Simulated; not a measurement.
Sg4+, 102 electrons, occupied as [Rn] 5f14 6d2.

All-electron calculation, scalar-relativistic Kohn-Sham, SCAN, spin-polarised, spherical densities, finite nucleus; open shells are filled with parallel spins first (spin-orbit coupling, left out, can overturn this in heavy ions); meta-GGA in the generalised Kohn-Sham scheme; Fermi nuclear charge, rms radius 5.97 fm (estimated from 0.836 A^(1/3) + 0.57 fm). Program: a radial shooting solver on a logarithmic mesh with Libxc functionals.

Energy parts (eV):
total: -1100898.00
kinetic: 1394827.27
electron-nucleus: -2874113.79
Hartree: 395101.28
exchange-correlation: -16712.77

Orbitals (lengths in bohr, moments of r in powers of bohr; <r^-3> diverges for s and p1/2):
orbital,occ.,eigenvalue (eV),<r^-3>
1s down,1,-165904.7,-
1s up,1,-165904.7,-
2s up,1,-32961.49,-
2s down,1,-32961.45,-
2p up,3,-25694.91,89290
2p down,3,-25694.87,89290
3s up,1,-8737.713,-
3s down,1,-8737.701,-
3p up,3,-6776.142,22960
3p down,3,-6776.127,22960
3d up,5,-5437.381,2177
3d down,5,-5437.347,2177
4s up,1,-2449.853,-
4s down,1,-2449.793,-
4p up,3,-1812.206,6497
4p down,3,-1812.163,6496
4d up,5,-1299.656,576.9
4d down,5,-1299.602,576.9
4f up,7,-803.3468,134.4
4f down,7,-803.2912,134.4
5s up,1,-625.8142,-
5s down,1,-625.6212,-
5p up,3,-418.4318,1752
5p down,3,-418.3004,1751
5d up,5,-236.8855,134.9
5d down,5,-236.7854,134.8
6s up,1,-130.8645,-
6s down,1,-130.2178,-
6p up,3,-81.0531,288.0
6p down,3,-79.8937,293.8
5f up,7,-70.9192,19.90
5f down,7,-70.6059,20.04
6d up,2,-41.2328,13.45

The highest occupied level is 6d up at -41.233 eV. Summed over all electrons, <r^2> = 45.81 bohr^2, which gives a Langevin (diamagnetic) susceptibility term of -36.3 x 10^-6 cm^3/mol. Spin moment in Bohr magnetons: 2. The density falls to 0.001 e/bohr^3 at r = 3.34 bohr.

Empty levels of this run are not shown, since the potential may be unsettled where no density lies.

Time and hardware: the run behind this took 0.31 s on one thread (processor not recorded).
